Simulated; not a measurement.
All-electron atom: the fermium ion Fm24+ in [Xe] 4f14 5d8.

All-electron calculation, non-relativistic Kohn-Sham, LB94 model potential, spin-polarised, spherical densities, point nucleus; open shells are filled with parallel spins first (spin-orbit coupling, left out, can overturn this in heavy ions); relativity is left out, which matters for an element this heavy. Program: a radial shooting solver on a logarithmic mesh with Libxc functionals.

Energy parts (eV):
| part | energy |
|---|---|
| kinetic | 846781.28 |
| electron-nucleus | -1961930.42 |
| Hartree | 282355.08 |
(The LB94 potential has no energy functional, so no total or exchange-correlation energy is given.)

Orbitals (lengths in bohr, moments of r in powers of bohr; <r^-3> diverges for s and p1/2; r(max) is where P^2 peaks; r(90%) holds 90 % of the orbital's charge):
| orbital | occ. | eigenvalue (eV) | <1/r> | r(max) | r(90%) | <r^-3> |
|---|---|---|---|---|---|---|
| 1s down | 1 | -120315.9 | 99.48 | 0.01004 | 0.0268 | - |
| 1s up | 1 | -120315.9 | 99.48 | 0.01004 | 0.0268 | - |
| 2s up | 1 | -21743.22 | 23.68 | 0.05415 | 0.0964 | - |
| 2s down | 1 | -21742.85 | 23.68 | 0.05415 | 0.0964 | - |
| 2p up | 3 | -21123.90 | 23.74 | 0.04185 | 0.0854 | 36650 |
| 2p down | 3 | -21123.70 | 23.74 | 0.04185 | 0.0854 | 36650 |
| 3s up | 1 | -6086.650 | 9.403 | 0.1455 | 0.226 | - |
| 3s down | 1 | -6086.523 | 9.403 | 0.1455 | 0.226 | - |
| 3p up | 3 | -5776.310 | 9.378 | 0.1361 | 0.219 | 8463 |
| 3p down | 3 | -5776.106 | 9.378 | 0.1361 | 0.219 | 8462 |
| 3d up | 5 | -5194.359 | 9.341 | 0.1056 | 0.195 | 1555 |
| 3d down | 5 | -5193.920 | 9.340 | 0.1056 | 0.195 | 1555 |
| 4s up | 1 | -2037.602 | 4.337 | 0.3138 | 0.463 | - |
| 4s down | 1 | -2037.362 | 4.335 | 0.3138 | 0.463 | - |
| 4p up | 3 | -1889.186 | 4.271 | 0.3096 | 0.464 | 2285 |
| 4p down | 3 | -1888.916 | 4.269 | 0.3097 | 0.465 | 2283 |
| 4d up | 5 | -1611.099 | 4.142 | 0.2957 | 0.465 | 392.5 |
| 4d down | 5 | -1610.788 | 4.141 | 0.2958 | 0.465 | 392.2 |
| 4f up | 7 | -1223.767 | 3.951 | 0.2453 | 0.452 | 107.2 |
| 4f down | 7 | -1223.507 | 3.950 | 0.2453 | 0.452 | 107.1 |
| 5s up | 1 | -871.6559 | 2.172 | 0.6175 | 0.881 | - |
| 5s down | 1 | -870.4775 | 2.176 | 0.6169 | 0.880 | - |
| 5p up | 3 | -808.1844 | 2.104 | 0.6288 | 0.906 | 670.0 |
| 5p down | 3 | -806.9370 | 2.108 | 0.6281 | 0.906 | 673.7 |
| 5d up | 5 | -693.2798 | 1.965 | 0.6523 | 0.961 | 106.4 |
| 5d down | 3 | -691.9417 | 1.970 | 0.6514 | 0.961 | 107.0 |
| 6s up | 0 | -489.4119 | 1.266 | 1.102 | 1.48 | - |
| 6s down | 0 | -488.3850 | 1.264 | 1.103 | 1.48 | - |
| 6p up | 0 | -459.9735 | 1.228 | 1.137 | 1.53 | 272.8 |
| 6p down | 0 | -459.0063 | 1.226 | 1.137 | 1.53 | 272.1 |

The highest occupied level is 5d down at -691.94 eV. The density falls to 0.001 e/bohr^3 at r = 1.62 bohr.

The calculation behind this took 0.24 s of wall time on one thread (processor not recorded).
